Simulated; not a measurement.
Species: C2H5N, SMILES `C[C]N` (charge 0, multiplicity 1).

### Question
Give a relaxed geometry from PBE0-D4/def2-SVP.

### Answer
Several could match; the one computed here: the end point of this relaxation (other conformers can exist; outside a Z-matrix the atoms follow the SMILES, hydrogens last).
Z-matrix (Å, degrees):
```
C
N 1 1.3036
H 2 1.0162 1 120.75
H 2 1.0331 3 114.77 1 -179.95
C 1 1.4891 2 111.79 3 -179.95
H 5 1.1026 1 108.80 2 -123.09
H 5 1.1026 6 104.89 1 116.29
H 5 1.1150 6 108.78 7 116.25
```
